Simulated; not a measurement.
Someone proposes this structure and relaxes it. HfH2Cl2, start shape: square planar, trans Cl/H, Cl/H.

```xyz
5

Hf     0.1369     0.1369     0.0000
H      2.1225     0.1369     0.0000
H      0.1369     2.1225     0.0000
Cl    -2.5331     0.1369     0.0000
Cl     0.1369    -2.5331     0.0000
```
Charge 0, spin multiplicity 1.

Task: Describe the outcome of relaxing it with PBE/def2-TZVP with def2 ECPs, restricted as run.

Result: After 8 energy evaluations the energy has fallen by 26.4 kcal/mol and the intended bonds are there, in a shape that is four-coordinate with largest angles of 157° and 157°, trans Cl/H, Cl/H. The end point (C2v): saddle of order 2, 785i, 256i cm⁻¹. The lowest imaginary mode moves mainly H2, H3. The symmetry of the start probably held the run here.
Pushed off the saddle, the structure relaxes by a further 50.9 kcal/mol and now the bonds are those of the previous point, in a shape that is tetrahedral (now against before: Cl–Hf 2.33 against 2.38 Å; sorted bond angles differing by up to 48°). The end point (C2v): minimum.

Final distances Hf1–H2 1.846 Å, Hf1–H3 1.846 Å, Hf1–Cl4 2.329 Å, Hf1–Cl5 2.329 Å; angles at Hf1 108, 108, 108, 108, 108, 117°.

Spin–orbit coupling is left out, which matters for heavy atoms. Bonds are judged by distance (1.2 times the sum of covalent radii, 1.32 for bridging hydrogen, 1.5 where pieces are held stiffly; atoms across a flat four-ring of two O, N, S or halogen bridges, and doubly bridged s-block atoms, are not joined).
